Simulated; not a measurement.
Values are calculated unless marked as measured or tabulated.
All-electron atom: No2+ in [Rn] 5f14. Code: a radial shooting solver on a logarithmic mesh with Libxc functionals. Model: scalar-relativistic Kohn-Sham, SCAN, spin-unpolarised, spherical densities, finite nucleus; meta-GGA in the generalised Kohn-Sham scheme; Fermi nuclear charge, rms radius 5.9 fm (estimated from 0.836 A^(1/3) + 0.57 fm).

Local quantities along the radius. ELF = 1/(1 + alpha^2) is the electron localisation function; alpha = (tau - tau_W)/tau_unif compares the Pauli kinetic energy density with that of the uniform gas. tau is taken from the large components.

```
   r/bohr * ELF (the largest magnitude, 1, reaches the edge; | marks zero)
0.0007631 |                                                      *
0.0008813 |                                                      *
 0.001026 |                                                      *
 0.001185 |                                                      *
 0.001368 |                                                      *
  0.00158 |                                                      *
  0.00184 |                                                      *
 0.002125 |                                                      *
 0.002454 |                                                      *
 0.002857 |                                                      *
 0.003299 |                                                      *
  0.00381 |                                                      *
 0.004436 |                                                     *
 0.005123 |                                                     *
 0.005916 |                                                    *
 0.006832 |                                                   *
 0.007954 |                                                *
 0.009186 |                                          *
  0.01061 |                                  *
  0.01235 |                         *
  0.01426 |                   *
  0.01647 |                 *
  0.01918 |                    *
  0.02215 |                          *
  0.02558 |                                 *
  0.02954 |                                      *
  0.03439 |                                        *
  0.03971 |                                       *
  0.04586 |                                 *
  0.05339 |                        *
  0.06166 |                   *
  0.07121 |                    *
   0.0829 |                            *
  0.09574 |                                   *
   0.1106 |                                      *
   0.1277 |                                 *
   0.1487 |                       *
   0.1717 |                 *
   0.1983 |                      *
   0.2308 |                                 *
   0.2666 |                                      *
   0.3079 |                                    *
   0.3584 |                         *
   0.4139 |                *
    0.478 |                  *
   0.5521 |                             *
   0.6427 |                                   *
   0.7422 |                                *
   0.8572 |                           *
   0.9979 |                        *
    1.152 |                         *
    1.331 |                           *
    1.549 |                           *
    1.789 |                         *
    2.067 |                   *
    2.387 |          *
    2.779 |   *
    3.209 |*
    3.706 *
    4.314 *
    4.982 *
```

On this mesh the ELF has minima near r = 0.016, 0.062, 0.17, 0.41, 1.00 bohr, which separate the shells, and maxima near 0.034 (0.75), 0.11 (0.70), 0.27 (0.71), 0.64 (0.65), 1.5 (0.52).

Time and hardware: the calculation behind this took 0.22 s of wall time on one thread (processor not recorded).
